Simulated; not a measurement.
A set of 12 reactions (isomerisation), with CCSD(T)/CBS values in kJ/mol:

```tsv
reaction	ΔE
`NC/C(O)=C\F` → `CC(F)OC=N`	-61.2
`CCCC(C)C(C)C` → `CC(C)C(C)C(C)C`	6.0
`CN(C)N` → `CCNN`	-17.1
`CC(F)=C=N` → `N=C1CC1F`	47.0
`NC#C[SiH3]` → `N=C1C[SiH2]1`	55.5
`CC=C1CC1` → `C=CC1CC1`	-38.5
`CC(C)/C=C/C(C)C` → `C[C@H]1CC[C@@H](C)CC1`	-79.3
`C[SiH]1N=C1N` → `C=N/C=N/[SiH3]`	41.1
`N[SiH2][O][GeH3]` → `[OH][GeH2][NH][SiH3]`	91.4
`CO[SiH](F)O[SiH2]Cl` → `O[Si](O)(F)C[SiH2]Cl`	-8.8
`F[Si@H](Cl)[Si@@H](F)Cl` → `F[SiH](F)[SiH](Cl)Cl`	-5.6
`CB[SiH2]BC` → `CCBB[SiH3]`	38.3
```

Calculated with an electronic-structure code (gas phase, PBE0-D4/def2-TZVP geometries, no zero-point term in ΔE). CBS: MP2 limit from def2 TZ/QZ plus the TZ coupled-cluster correction, frozen cores. This one scheme is used for every species. Double bonds are as drawn, so ΔE can hold a change between cis and trans. DFT in def2-TZVPP. B3LYP here is the variant with VWN-RPA as its local correlation; programs differ in this. For Ge outer-core shells are correlated without core-valence functions, which leaves a few kJ/mol of doubt a bond. Scalar relativity is left out up to krypton. One conformer a species, not always the lowest.

Give the mean, mean absolute and largest difference (level minus CCSD(T)/CBS, kJ/mol) for: PBE-D4, r2SCAN-D4, PBE0-D4, B3LYP-D4, ωB97X-V, ωB97M-V, B2PLYP, PBE, r2SCAN, MP2/def2-TZVPP, CCSD/def2-TZVPP, HF/def2-QZVPP, HF/CBS(def2), MP2/CBS(def2). (An estimate is asked.)

The program gave:
| level | mean | mean absolute | largest |
| --- | --- | --- | --- |
| PBE-D4 | 0.4 | 6.8 | -22.4 |
| r2SCAN-D4 | 1.3 | 4.5 | 14.4 |
| PBE0-D4 | -0.7 | 6.6 | 18.6 |
| B3LYP-D4 | 3.2 | 5.5 | 13.2 |
| ωB97X-V | -2.2 | 4.7 | -11.5 |
| ωB97M-V | -0.2 | 2.7 | 7.5 |
| B2PLYP | 3.5 | 5.7 | 14.0 |
| PBE | 2.0 | 7.3 | -20.2 |
| r2SCAN | 1.7 | 4.7 | 14.5 |
| MP2/def2-TZVPP | -0.5 | 3.8 | 9.3 |
| CCSD/def2-TZVPP | -0.8 | 2.8 | -10.7 |
| HF/def2-QZVPP | 4.7 | 17.7 | 43.7 |
| HF/CBS(def2) | 4.8 | 17.8 | 44.1 |
| MP2/CBS(def2) | 0.7 | 4.3 | 17.7 |

The largest T1 diagnostic in the set is 0.015, for `C=N/C=N/[SiH3]` (customary mark 0.02).

CCSD(T)/CBS is a level of theory with its own doubt, and the functionals carry their triple-zeta basis error, so these figures describe this set and don't rank the functionals.

Wall times of runs on species here (8 to 26 atoms): PBE-D4/def2-TZVPP single point (24 runs), 1 to 14 s each on 2 to 6 threads, plus one NVIDIA H100 GPU for 6 of the runs; wB97X-V/def2-TZVPP single point (24 runs), 2.2 to 18 s each on 2 to 6 threads, plus one NVIDIA H100 GPU for 6 of the runs; MP2/def2-QZVPP single point (23 runs), 5 to 37 s each on 2 to 6 threads, plus one NVIDIA H100 GPU for 6 of the runs; PBE0-D4/def2-TZVP vibrational analysis (7 runs), 48 s to 3 min each on 2 to 4 threads. They ran on various AMD EPYC, Arm Neoverse and Intel Xeon processors (where recorded). Some hosts and some GPUs were shared with other jobs. The program was a development build.
